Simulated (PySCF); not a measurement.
C$_{2}$H$_{7}$Al, charge +2, singlet, geometry from GFN2-xTB of the parent state (such geometries of metal compounds can be far from the true shape) (a state made from the parent by changing its charge); HF/def2-SVP (PySCF).

The PySCF input:
```python
from pyscf import gto, scf

mol = gto.Mole()
mol.atom = '''
    Al    0.212454   -0.058624   -0.178344
    C    -0.477015   -1.822075    0.479365
    H     0.142714   -2.580972   -0.028122
    H    -1.531354   -1.973303    0.214135
    H    -0.363442   -1.924192    1.566413
    C     0.054228    1.938774   -0.124172
    H     0.871299    2.309986   -0.766121
    H     0.178313    2.333339    0.892581
    H    -0.909010    2.279887   -0.525191
    H     1.386300   -0.382826   -1.166386
'''
mol.basis = 'def2-svp'
mol.charge = 2
mol.spin = 0
mol.verbose = 4
mol.build()

mf = scf.RHF(mol)
mf.kernel()
```

What the program printed (banner, timings and long lists left out):

```
PySCF version 2.14.0

[INPUT] verbose = 4
[INPUT] num. atoms = 10
[INPUT] num. electrons = 30
[INPUT] charge = 2
[INPUT] spin (= nelec alpha-beta = 2S) = 0
[INPUT] symmetry False subgroup None
[INPUT] Mole.unit = angstrom
[INPUT] Symbol           X                Y                Z      unit          X                Y                Z       unit  Magmom
[INPUT]  1 Al     0.212454000000  -0.058624000000  -0.178344000000 AA    0.401479874068  -0.110783304327  -0.337021315959 Bohr   0.0
[INPUT]  2 C     -0.477015000000  -1.822075000000   0.479365000000 AA   -0.901427707309  -3.443222728417   0.905868563702 Bohr   0.0
[INPUT]  3 H      0.142714000000  -2.580972000000  -0.028122000000 AA    0.269690374141  -4.877330215171  -0.053142878075 Bohr   0.0
[INPUT]  4 H     -1.531354000000  -1.973303000000   0.214135000000 AA   -2.893839659757  -3.729002230783   0.404656503684 Bohr   0.0
[INPUT]  5 H     -0.363442000000  -1.924192000000   1.566413000000 AA   -0.686805842164  -3.636195891079   2.960091567958 Bohr   0.0
[INPUT]  6 C      0.054228000000   1.938774000000  -0.124172000000 AA    0.102476068283   3.663751877428  -0.234651072339 Bohr   0.0
[INPUT]  7 H      0.871299000000   2.309986000000  -0.766121000000 AA    1.646516482607   4.365240891580  -1.447758868278 Bohr   0.0
[INPUT]  8 H      0.178313000000   2.333339000000   0.892581000000 AA    0.336962734450   4.409371665767   1.686733633990 Bohr   0.0
[INPUT]  9 H     -0.909010000000   2.279887000000  -0.525191000000 AA   -1.717779944491   4.308362024956  -0.992467153086 Bohr   0.0
[INPUT] 10 H      1.386300000000  -0.382826000000  -1.166386000000 AA    2.619727326485  -0.723436293363  -2.204150095527 Bohr   0.0

nuclear repulsion = 94.151863150195
number of shells = 41
number of NR pGTOs = 133
number of NR cGTOs = 81
basis = def2-svp
ecp = {}

******** <class 'pyscf.scf.hf.RHF'> ********
method = RHF
initial guess = minao
damping factor = 0
level_shift factor = 0
DIIS = <class 'pyscf.scf.diis.CDIIS'>
diis_start_cycle = 1
diis_space = 8
diis_damp = 0
SCF conv_tol = 1e-09
SCF conv_tol_grad = None
SCF max_cycles = 50
direct_scf = True
direct_scf_tol = 1e-13
Set gradient conv threshold to 3.16228e-05
Initial guess from minao.
init E= -321.390088022957

WARN: HOMO -0.286412681445137 == LUMO -0.285988833449994

cycle= 1 E= -320.430649682275  delta_E= 0.959  |g|=  0.6  |ddm|= 2.62
  HOMO = -0.83620418346383  LUMO = -0.736999555175593  gap/eV = 2.69950
cycle= 2 E= -320.563848953016  delta_E= -0.133  |g|= 0.216  |ddm|=    1
  HOMO = -0.788191114122713  LUMO = -0.620125369623677  gap/eV = 4.57330
cycle= 3 E= -320.577306306043  delta_E= -0.0135  |g|= 0.0423  |ddm|= 0.259
  HOMO = -0.784791798164585  LUMO = -0.609568335123944  gap/eV = 4.76807
cycle= 4 E= -320.578399080938  delta_E= -0.00109  |g|= 0.0172  |ddm|= 0.082
  HOMO = -0.785488615594335  LUMO = -0.609140873765886  gap/eV = 4.79867
cycle= 5 E= -320.578525285108  delta_E= -0.000126  |g|= 0.0102  |ddm|= 0.0272
  HOMO = -0.785661647353564  LUMO = -0.608807508044108  gap/eV = 4.81245
cycle= 6 E= -320.578576439528  delta_E= -5.12e-05  |g|= 0.00205  |ddm|= 0.0141
  HOMO = -0.785519160087861  LUMO = -0.608510942358958  gap/eV = 4.81664
cycle= 7 E= -320.578585373889  delta_E= -8.93e-06  |g|= 0.00166  |ddm|= 0.00649
  HOMO = -0.785538930102672  LUMO = -0.608455374979027  gap/eV = 4.81869
cycle= 8 E= -320.578592131216  delta_E= -6.76e-06  |g|= 0.00172  |ddm|= 0.00457
  HOMO = -0.785515477653079  LUMO = -0.608458363095056  gap/eV = 4.81797
cycle= 9 E= -320.578580395313  delta_E= 1.17e-05  |g|= 0.0015  |ddm|= 0.00822
  HOMO = -0.785430919392953  LUMO = -0.608362705992412  gap/eV = 4.81827
cycle= 10 E= -320.578551152632  delta_E= 2.92e-05  |g|= 0.000732  |ddm|= 0.033
  HOMO = -0.785403370930134  LUMO = -0.608436449644315  gap/eV = 4.81552
cycle= 11 E= -320.578549093757  delta_E= 2.06e-06  |g|= 0.000419  |ddm|= 0.00686
  HOMO = -0.785384438973357  LUMO = -0.608519158553525  gap/eV = 4.81275
cycle= 12 E= -320.578548083327  delta_E= 1.01e-06  |g|= 9.98e-05  |ddm|= 0.0086
  HOMO = -0.78538970517914  LUMO = -0.608491508245924  gap/eV = 4.81365
cycle= 13 E= -320.578548076945  delta_E= 6.38e-09  |g|= 2.69e-05  |ddm|= 0.000994
  HOMO = -0.785400227244782  LUMO = -0.608492797957352  gap/eV = 4.81390
cycle= 14 E= -320.578548078149  delta_E= -1.2e-09  |g|= 8.86e-06  |ddm|= 0.000103
  HOMO = -0.78540124190995  LUMO = -0.608489907909237  gap/eV = 4.81400
cycle= 15 E= -320.578548077683  delta_E= 4.66e-10  |g|= 5.58e-06  |ddm|= 0.000269
  HOMO = -0.785400895595989  LUMO = -0.608490531814811  gap/eV = 4.81398
Extra cycle  E= -320.5785480777  delta_E= -1.62e-11  |g|= 2.74e-06  |ddm|= 8.1e-06
converged SCF energy = -320.5785480777
```
